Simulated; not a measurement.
Reactions of CH8OSi2 (`C[SiH](O)[SiH3]`).

Program: an electronic-structure code. Geometries: PBE0-D4/def2-TZVP. ΔE: electronic, gas phase. CBS: MP2 limit from def2 TZ/QZ plus the TZ coupled-cluster correction, frozen cores. This one scheme is used for every species. Functionals use def2-TZVPP. B3LYP here is the variant with VWN-RPA as its local correlation; programs differ in this. def2 core potentials past Kr. For I, Sn outer-core shells are correlated without core-valence functions, which leaves a few kJ/mol of doubt a bond. Each species was taken in one conformer, which may not be the lowest.

| reaction | B3LYP-D4 (eV) |
| --- | --- |
| `C[SiH](O)[SiH3]` + HI → `C[SiH]([SiH3])I` + H₂O | -0.06 |
| `C[SiH](O)[SiH3]` → `CO[SiH2][SiH3]` | 0.96 |
| `C[SiH](O)[SiH3]` + `[NH2][Sn][OH]` → `[NH2][Sn][O][SiH3]` + `C[SiH2]O` | -1.20 |
| `C[SiH](O)[SiH3]` + `BC` → `CB[SiH](O)[SiH3]` + CH₄ | 0.10 |
| `C[SiH](O)[SiH3]` → `C[SiH2]O` + `[SiH2]` | 2.36 |

Give the CCSD(T)/CBS values in the same order. (An estimate is asked.)

The program gave: -0.18, 1.04, -1.21, 0.15, 2.38 eV.

Largest T1 diagnostic: 0.017, for `[NH2][Sn][OH]`.

Wall times of runs on species here (2 to 14 atoms): PBE0-D4/def2-TZVPP single point (12 runs), 0.2 to 4.5 s each; CCSD(T)/def2-TZVPP single point (12 runs), 0.3 s to 13 min each. They ran on 2 to 4 threads of Arm Neoverse V2 (where recorded). Some hosts were shared with other jobs. The program was a development build.
